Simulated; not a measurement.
Reactions of CH7ClGeSi (`ClC[SiH2][GeH3]`).

Computed with an electronic-structure code on PBE0-D4/def2-TZVP structures; ΔE is electronic, products minus reactants. CCSD(T)/CBS is the MP2 limit (def2-TZVPP, def2-QZVPP) plus CCSD(T) − MP2 in def2-TZVPP, frozen cores. This one scheme is used for every species, atoms too. DFT in def2-TZVPP. No spin–orbit coupling; open shells (•) take unrestricted orbitals. Spin–orbit coupling would lower the free atoms: a little for C, Cl, Si; clearly for Ge. Bonds to Ge are less sure, by a few kJ/mol each and by 10 to 20 or more in all where they break to atoms, as the def2 sets lack core-valence functions. Scalar relativity is left out up to krypton. Each species was taken in one conformer, which may not be the lowest.

```tsv
reaction	B2PLYP (eV)	CCSD(T)/CBS(def2) (eV)
`ClC[SiH2][GeH3]` → C• + Cl• + Ge• + 7 H• + Si•	33.71	34.39
`ClC[SiH2][GeH3]` + NH₃ → `N[SiH2]CCl` + GeH₄	-0.41	-0.34
`ClC[SiH2][GeH3]` → `C[SiH](Cl)[GeH3]`	-1.82	-1.81
`ClC[SiH2][GeH3]` + CH₃SH → `CS[SiH2][GeH3]` + `CCl`	-0.69	-0.69
`ClC[SiH2][GeH3]` → `Cl[CH2][GeH3]` + `[SiH2]`	2.67	2.74
`ClC[SiH2][GeH3]` + HCl → `ClC[SiH2]Cl` + GeH₄	-0.92	-0.85
`ClC[SiH2][GeH3]` + H₂O → `O[SiH2][GeH3]` + `CCl`	-0.99	-0.87
`ClC[SiH2][GeH3]` + `C=N` → `C=N[SiH2][GeH3]` + `CCl`	-0.49	-0.41
`ClC[SiH2][GeH3]` → `[CH2]` (triplet) + `Cl[SiH2][GeH3]`	3.10	3.22
`ClC[SiH2][GeH3]` + H₂ → `C[SiH2][GeH3]` + HCl	-1.03	-0.98
```

Largest T1 diagnostic: 0.014, for `[SiH2]`.

Wall-clock times of runs on species here (2 to 12 atoms): PBE0-D4/def2-TZVPP single point (20 runs), 0.05 to 7.5 s each; CCSD(T)/def2-TZVPP single point (20 runs), 0.1 s to 3.8 min each. They ran on 2 to 4 threads of various AMD EPYC, Arm Neoverse and Intel Xeon processors (where recorded). Some hosts were shared, so the times are rough. The program was a development build.
